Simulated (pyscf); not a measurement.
**Hydrogen shift: `[O]=[Si]([OH])[OH]` -> `[O]=[Si]([OH])[OH]`**

Gas phase, singlet surface, charge 0. Bonds broken: O1–H5. Bonds formed: O3–H5. Single points on ωB97X-D3(BJ)/def2-SVP structures (PySCF, gas phase). Correlated levels are frozen-core, on RHF or UHF. ΔMP2 is the change of the MP2 total energy from the triple- to the quadruple-zeta basis.

Transition state (Å):

```xyz
6

O      0.7948     1.3442    -1.1318
Si     0.2080     0.2492    -0.1604
O      1.1795     0.4849     1.0647
O     -1.0110    -0.7839    -0.3727
H      1.4552     1.3136     0.0443
H     -1.2410    -1.3978     0.3354
```

One imaginary mode, 1791i cm⁻¹; descent along it reached the two sides named, in the forms told below.

```tsv
bond	change	reactant side (Å)	saddle	product side
O1–H5	breaks	0.965	1.349	3.0
O3–H5	forms	3.0	1.343	0.965
```

Electronic energies relative to the reactant's lowest minimum found (eV):

| level | barrier | reaction energy | reverse barrier |
|---|---|---|---|
| ωB97X-D3(BJ)/def2-TZVP | 1.95 | 0.00 | 1.95 |
| PBE/def2-TZVP | 1.63 | 0.00 | 1.63 |
| r²SCAN/def2-TZVP | 1.77 | 0.00 | 1.77 |
| B3LYP-D3(BJ)/def2-TZVP | 1.91 | 0.00 | 1.91 |
| PBE0-D3(BJ)/def2-TZVP | 1.83 | 0.00 | 1.83 |
| M06-2X/def2-TZVP | 1.92 | 0.00 | 1.92 |
| ωB97M-D3(BJ)/def2-TZVP | 1.92 | 0.00 | 1.92 |
| HF/def2-TZVP | 2.51 | 0.00 | 2.51 |
| MP2/def2-QZVPP | 1.89 | 0.00 | 1.89 |
| CCSD/def2-TZVPP | 2.07 | 0.00 | 2.07 |
| CCSD(T)/def2-TZVPP | 1.96 | 0.00 | 1.96 |
| CCSD(T)/def2-TZVPP + ΔMP2(QZVPP) | 1.96 | 0.00 | 1.96 |

With CCSD(T)/def2-TZVPP + ΔMP2(QZVPP) energies and thermal terms (ideal gas, 1 atm, RRHO with modes under 100 cm⁻¹ raised to 100, one conformer, R ln 2 for chiral ones without a mode under 150 cm⁻¹), in eV:

| T (K) | ΔH‡ | ΔG‡ | ΔH | ΔG |
|---|---|---|---|---|
| 298 | 1.84 | 1.83 | 0.00 | 0.00 |
| 600 | 1.81 | 1.84 | 0.00 | 0.00 |
| 900 | 1.79 | 1.85 | 0.00 | 0.00 |
| 1200 | 1.77 | 1.88 | 0.00 | 0.00 |

On the product side the descent ends in a point that may be a rotor saddle (no frequency run), 0.06 eV over the lowest minimum found and 1.90 eV under the saddle at ωB97X-D3(BJ)/def2-TZVP. At the saddle the moving H5 also comes close to Si, which neither side keeps: it crosses a four-membered Si–O–H–O ring. One saddle was located; it need not be the lowest between these sides. The CCSD(T) − MP2 part came from the unnamed code, without density fitting, on the same reference.
